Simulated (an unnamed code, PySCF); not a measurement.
B(Cl)(vinyl)(NH2) (C₂H₅BClN), SMILES C(B(Cl)N)=C. Atoms are numbered in the order given.

```xyz
10

B     -0.1148     0.1853     0.0979
Cl     1.2876     0.0926     1.1983
C     -0.1374    -0.7194    -1.1732
C     -1.2632    -1.1778    -1.7356
H      0.8198    -1.0392    -1.6027
H     -1.2577    -1.8369    -2.6101
H     -2.2521    -0.9299    -1.3319
N     -1.1469     1.0601     0.4264
H     -1.1470     1.6174     1.2701
H     -1.9425     1.2083    -0.1800
```
Charge 0, spin multiplicity 1.

Geometry: PBE0-D3(BJ)/def2-SVP. This is a generated structure with no PubChem entry under its InChIKey; it may be hypothetical. One conformer was computed; it need not be the lowest.

Two levels are set side by side: PBE-D3(BJ)/def2-SVP (unnamed code) and PBE0-D3(BJ)/def2-SVP (unnamed code). Each level has its own optimised geometry; the coordinates shown are those of the second. Frequencies come from the Hessian of PySCF at each geometry. Differences are taken from unrounded values.

```csv
quantity,PBE0-D3(BJ),PBE-D3(BJ),PBE-D3(BJ) minus PBE0-D3(BJ)
mean bond length (Å),1.265,1.274,0.009
bond B1–Cl2 (Å),1.785,1.795,0.010
bond B1–C3 (Å),1.560,1.564,0.004
bond B1–N8 (Å),1.392,1.402,0.010
bond C3–C4 (Å),1.339,1.350,0.011
bond C3–H5 (Å),1.097,1.105,0.008
bond C4–H6 (Å),1.095,1.103,0.008
bond C4–H7 (Å),1.097,1.105,0.008
bond N8–H9 (Å),1.011,1.020,0.009
bond N8–H10 (Å),1.011,1.020,0.009
highest harmonic wavenumber (cm⁻¹),3747,3625,-123
mean harmonic wavenumber (cm⁻¹),1382,1336,-46
zero-point energy (kcal/mol),47.43,45.85,-1.57
```

GGA bonds tend to be longer and softer than those of functionals with exact exchange. Differences between two approximate levels are no errors against the true value.
